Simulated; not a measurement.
Dispersion coefficients C6 (hartree bohr^6) between ground-configuration atoms and ions, from the Casimir-Polder integral (3/pi) of alpha_A(iw) alpha_B(iw). Calculated with a radial shooting solver on a logarithmic mesh with Libxc functionals: non-relativistic Kohn-Sham, PBE, spin-polarised, spherical densities, point nucleus; open shells are filled with parallel spins first (spin-orbit coupling, left out, can overturn this in heavy ions). Response by self-consistent Sternheimer equations with the Hartree and adiabatic LDA kernel. For heavy and open-shell atoms this level of theory can miss by tens of per cent.

C6       Pt    Au+   Hg2+   Tl3+   Pb4+   Bi5+   At7+   Rn8+
Pt    558.7
Au+   202.3  92.44
Hg2+  132.7  64.92  46.71
Tl3+  95.57  48.84  35.74  27.70
Pb4+  72.89  38.39  28.46  22.27  18.04
Bi5+  57.80  31.13  23.31  18.38  14.98  12.51
At7+  39.30  21.83  16.58  13.22  10.88  9.158  6.793
Rn8+  33.31  18.71  14.28  11.44  9.455  7.982  5.952  5.226

Static polarisabilities (bohr^3): Pt ([Xe] 4f14 5d9 6s1) 60.57, Au+ ([Xe] 4f14 5d10) 12.69, Hg2+ ([Xe] 4f14 5d10) 7.287, Tl3+ ([Xe] 4f14 5d10) 4.844, Pb4+ ([Xe] 4f14 5d10) 3.499, Bi5+ ([Xe] 4f14 5d10) 2.668, At7+ ([Xe] 4f14 5d10) 1.719, Rn8+ ([Xe] 4f14 5d10) 1.429. The combination rule 2 Ca Cb / ((alpha_b/alpha_a) Ca + (alpha_a/alpha_b) Cb) gives 47.49 for Tl3+-Au+, against 48.84 from the integral.

Run times: 8 timed runs behind this took 3.1 to 8.6 s of wall time each (median 3.2 s), on one thread (processor not recorded).
